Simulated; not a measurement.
A nudged elastic band was laid between two geometries of FH + H4Sn (7 atoms, charge 0, multiplicity 1).

Theory: RKS BLYP-D4/def2-SVP.

- movable images: 5
- climbing image: yes
- spring: 5.0 eV/Å²
- optimiser: quadratic models (default)
- start path: through a guess of the saddle point
- force threshold: 0.05 eV/Å
- iteration limit: 60
- end points: relaxed

Initial state:

```xyz
7
Properties=species:S:1:pos:R:3
Sn 0.199 0.000 -0.125
H 0.086 0.000 1.620
H 1.889 0.000 -0.508
H -0.548 1.428 -0.737
H -0.548 -1.428 -0.737
F -2.529 0.000 1.494
H -1.689 0.000 1.923
```

Final state:

```xyz
7
Properties=species:S:1:pos:R:3
Sn -0.202 0.000 -0.834
H -0.757 0.000 3.672
H 1.391 0.000 -0.158
H -0.586 1.448 -1.700
H -0.586 -1.448 -1.700
F -1.433 0.000 0.717
H -0.969 0.000 2.932
```

Problem. What changes between the two ends?

Solution. Bonds broken: Sn1–H2, F6–H7. Bonds formed: Sn1–F6, H2–H7. FH + H4Sn becomes FH3Sn + H2.

Problem. Give the energies along the band, and the barrier.

Solution. The run converged. The highest image is number 2 of 0 to 6, 22.0 kcal/mol above the first end and 31.5 kcal/mol above the last; the last end lies 9.5 kcal/mol below the first. A vibrational analysis at the climbing image gives 2 clearly imaginary modes (957i, 132i cm⁻¹): a point of higher order. A lower path may pass nearby, or the ends, which weren't checked, may share the extra mode. The orbitals stay closed-shell, which can raise the energy where a bond breaks towards radicals; this wasn't checked here.

```tsv
image	path coordinate (Å)	energy (kcal/mol)	Sn1–H2 (Å)	F6–H7 (Å)	Sn1–F6 (Å)
0	0.00	0.0	1.75	0.94	3.17
1	0.64	5.5	1.82	0.97	2.67
2	1.27	22.0	2.12	1.22	2.25
3	2.05	1.7	2.67	1.75	2.02
4	2.83	-7.8	3.35	2.06	1.98
5	3.61	-9.4	4.04	2.24	1.98
6	4.39	-9.5	4.54	2.26	1.98
```

Problem. What is the geometry of the highest image?

Solution. 
```xyz
7
Properties=species:S:1:pos:R:3
Sn -0.193 0.000 -0.162
H -0.040 0.000 1.956
H 1.548 0.000 -0.053
H -0.702 1.479 -0.892
H -0.702 -1.479 -0.892
F -2.026 0.000 1.139
H -1.026 0.000 1.833
```

The run took 93 s on 1 thread of Arm Neoverse V1 (shared host), peak memory 0.11 GiB.
